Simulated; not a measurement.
Someone proposes this structure and relaxes it. H8O3Si3 (intended: SMILES O[SiH2]O[Si@H](O)[SiH3]), all coordinates scaled by 0.85.

```xyz
14

O     -0.9665    -1.7600     0.0525
Si    -1.5039    -0.4174     0.2473
O     -0.6046     0.3598     1.1069
Si     0.4531     0.9356     0.2664
O     -0.1123     1.7312    -0.8202
Si     1.6243    -0.3944    -0.4307
H     -0.8056    -2.0396     0.8299
H     -2.6144    -0.5092     0.8131
H     -1.6935     0.1269    -0.8632
H      1.1453     1.6900     0.9831
H     -0.5629     2.3280    -0.4339
H      1.0033    -1.1175    -1.2389
H      2.0615    -1.0940     0.5080
H      2.5763     0.1607    -1.0202
```
Charge 0, spin multiplicity 1.

Method: PBE0/def2-TZVP, restricted as run.

After 40 energy evaluations the energy has fallen by 279.0 kcal/mol and the intended bonds are there. Against the start: No longer counted as bonds: Si2–Si4 (2.38 → 3.13 Å). The end point (C1): minimum.

Final geometry:
Bond lengths (Å): O1–Si2 1.641, O1–H7 0.958, Si2–O3 1.632, Si2–H8 1.483, Si2–H9 1.478, O3–Si4 1.639, Si4–O5 1.644, Si4–Si6 2.345, Si4–H10 1.488, O5–H11 0.959, Si6–H12 1.486, Si6–H13 1.491, Si6–H14 1.488; angles (°): Si2–O1–H7 118.4, O1–Si2–O3 112.0, O1–Si2–H8 110.8, O1–Si2–H9 105.4, O3–Si2–H8 106.4, O3–Si2–H9 109.9, H8–Si2–H9 112.3, Si2–O3–Si4 146.1, O3–Si4–O5 111.9, O3–Si4–Si6 111.3, O3–Si4–H10 105.1, O5–Si4–Si6 105.8, O5–Si4–H10 109.8, Si6–Si4–H10 113.2, Si4–O5–H11 118.2, Si4–Si6–H12 111.3, Si4–Si6–H13 109.5, Si4–Si6–H14 110.2, H12–Si6–H13 108.7, H12–Si6–H14 109.1, H13–Si6–H14 108.0.

Bonds are judged by distance (1.2 times the sum of covalent radii, 1.32 for bridging hydrogen, 1.5 where pieces are held stiffly; atoms across a flat four-ring of two O, N, S or halogen bridges, and doubly bridged s-block atoms, are not joined).
